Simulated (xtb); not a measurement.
xtb input (GFN1-xTB):

```bash
xtb mol.xyz --gfn 1 --opt tight --chrg 0 --uhf 2
```
mol.xyz:
```
3

Os    -0.00000000    -0.00000000    -0.38114701
O      0.00000000     0.00000000     2.56525717
C      0.00000000     0.00000000     1.40751920
```

Output:

```
           -------------------------------------------------
          |                Calculation Setup                |
           -------------------------------------------------

           -------------------------------------------------
          |                 G F N 1 - x T B                 |
           -------------------------------------------------

        Reference                      10.1021/acs.jctc.7b00118
      * Hamiltonian:
        H0-scaling (s, p, d)           1.850000    2.250000    2.000000
        zeta-weighting                 0.000000
      * Dispersion:
        s8                             2.400000
        a1                             0.630000
        a2                             5.000000
        s9                             0.000000
      * Repulsion:
        kExp                           1.500000
        rExp                           1.000000
      * Coulomb:
        alpha                          2.000000
        third order                    atomic
        anisotropic                    false
      * Halogen bond correction:
        rad-scale                      1.300000
        damping                        0.440000

          ...................................................
          :                      SETUP                      :
          :.................................................:
          :  # basis functions                  18          :
          :  # atomic orbitals                  17          :
          :  # shells                            7          :
          :  # electrons                        18          :
          :  # halogen bonds                     0          :
          :  max. iterations                   250          :
          :  Hamiltonian                  GFN1-xTB          :
          :  restarted?                      false          :
          :  GBSA solvation                  false          :
          :  PC potential                    false          :
          :  electronic temp.          300.0000000     K    :
          :  accuracy                    1.0000000          :
          :  -> integral cutoff          0.2500000E+02      :
          :  -> integral neglect         0.1000000E-07      :
          :  -> SCF convergence          0.1000000E-05 Eh   :
          :  -> wf. convergence          0.2000000E-04 e    :
          :  Broyden damping             0.4000000          :
          :  net charge                          0          :
          :  unpaired electrons                  2          :
          ...................................................

 iter      E             dE          RMSdq      gap      omega  full diag
   1     -9.6026904 -0.960269E+01  0.215E+01    1.70       0.0  T
   2     -9.8524945 -0.249804E+00  0.980E+00    0.81       1.0  T
   3     -9.9737125 -0.121218E+00  0.908E+00    1.89       1.0  T
   4    -10.0704129 -0.967004E-01  0.684E-01    1.52       1.0  T
   5    -10.0703219  0.910364E-04  0.535E-01    1.52       1.0  T
   6    -10.0705363 -0.214467E-03  0.303E-01    1.52       1.0  T
   7    -10.0706999 -0.163545E-03  0.182E-02    1.50       3.2  T
[...]
 oscillator strength :  0.71921E-33

 SCC (total)                   0 d,  0 h,  0 min,  0.002 sec
 SCC setup                      ...        0 min,  0.000 sec (  1.732%)
 Dispersion                     ...        0 min,  0.000 sec (  0.443%)
 classical contributions        ...        0 min,  0.000 sec (  0.165%)
 integral evaluation            ...        0 min,  0.000 sec ( 28.262%)
 iterations                     ...        0 min,  0.000 sec (  7.966%)
 molecular gradient             ...        0 min,  0.001 sec ( 29.871%)
 printout                       ...        0 min,  0.001 sec ( 31.233%)

         :::::::::::::::::::::::::::::::::::::::::::::::::::::
         ::                     SUMMARY                     ::
         :::::::::::::::::::::::::::::::::::::::::::::::::::::
         :: total energy              -9.971950678394 Eh    ::
         :: gradient norm              0.000268021312 Eh/a0 ::
         :: HOMO-LUMO gap              1.569658961060 eV    ::
         ::.................................................::
         :: SCC energy               -10.055286509519 Eh    ::
         :: -> electrostatic           0.024617545119 Eh    ::
         :: repulsion energy           0.083982389337 Eh    ::
         :: dispersion energy         -0.000646558212 Eh    ::
         :: halogen bond corr.         0.000000000000 Eh    ::
         :: add. restraining           0.000000000000 Eh    ::
         :: total charge               0.000000000005 e     ::
         :::::::::::::::::::::::::::::::::::::::::::::::::::::

           -------------------------------------------------
          |                Property Printout                |
           -------------------------------------------------

    * Orbital Energies and Occupations

         #    Occupation            Energy/Eh            Energy/eV
      -------------------------------------------------------------
         1        2.0000           -0.8560622             -23.2946
         2        2.0000           -0.6827206             -18.5778
         3        2.0000           -0.6471375             -17.6095
         4        2.0000           -0.6471375             -17.6095
         5        2.0000           -0.5452372             -14.8367
         6        1.9999           -0.4306487             -11.7185
         7        1.9999           -0.4306487             -11.7185
         8        1.5001           -0.4214751             -11.4689
         9        1.5001           -0.4214751             -11.4689
        10        1.0000           -0.3928530             -10.6901 (HOMO)
        11                         -0.3351691              -9.1204 (LUMO)
        12                         -0.3351691              -9.1204
        13                         -0.2066013              -5.6219
        14                         -0.2064885              -5.6188
        15                         -0.2064885              -5.6188
        16                          0.2906482               7.9089
        17                          0.9288827              25.2762
      -------------------------------------------------------------
                  HL-Gap            0.0576839 Eh            1.5697 eV
             Fermi-level           -0.3929021 Eh          -10.6914 eV

  Mulliken/CM5 charges         n(s)   n(p)   n(d)
     1Os   -0.05625  0.01420   0.098  0.368  7.590
     2O    -0.31182 -0.36029   1.727  4.585  0.000
     3C     0.36807  0.34609   1.272  2.360  0.000

Wiberg/Mayer (AO) data.
largest (>0.10) Wiberg bond orders for each atom

 ---------------------------------------------------------------------------
     #   Z sym  total        # sym  WBO       # sym  WBO       # sym  WBO
 ---------------------------------------------------------------------------
     1  76 Os   1.605 --     3 C    1.344     2 O    0.261
     2   8 O    2.388 --     3 C    2.127     1 Os   0.261
     3   6 C    3.471 --     2 O    2.127     1 Os   1.344
 ---------------------------------------------------------------------------

Topologies differ in total number of bonds
Writing topology from bond orders to xtbtopo.mol

 dipole moment from electron density (au)
     X       Y       Z
  -0.0000  -0.0000  -1.4456  total (Debye):    3.674
Note: The following floating-point exceptions are signalling: IEEE_UNDERFLOW_FLAG IEEE_DENORMAL
normal termination of xtb

           -------------------------------------------------
          |                Geometry Summary                 |
           -------------------------------------------------

      molecular mass/u    :      218.2350004
   center of mass at/Å    :       -0.0000000       0.0000000      -0.1531892
  moments of inertia/u·Å² :        0.6152008E-29   0.1751802E+03   0.1751802E+03
rotational constants/cm⁻¹ :        0.2740184E+31   0.9623025E-01   0.9623025E-01

 * 1 selected distances

     #   Z          #   Z                                           value/Å
     2   8 O        3   6 C                                       1.1423927 (max)

 * 1 distinct bonds (by element types)

   Z      Z             #   av. dist./Å        max./Å        min./Å
   6 C    8 O           1     1.1423927     1.1423927     1.1423927

optimized geometry written to: xtbopt.xyz

           -------------------------------------------------
          | TOTAL ENERGY               -9.971950678394 Eh   |
          | GRADIENT NORM               0.000268021312 Eh/α |
          | HOMO-LUMO GAP               1.569658961060 eV   |
           -------------------------------------------------

------------------------------------------------------------------------
------------------------------------------------------------------------
 total:
 SCF:
 ANC optimizer:
```
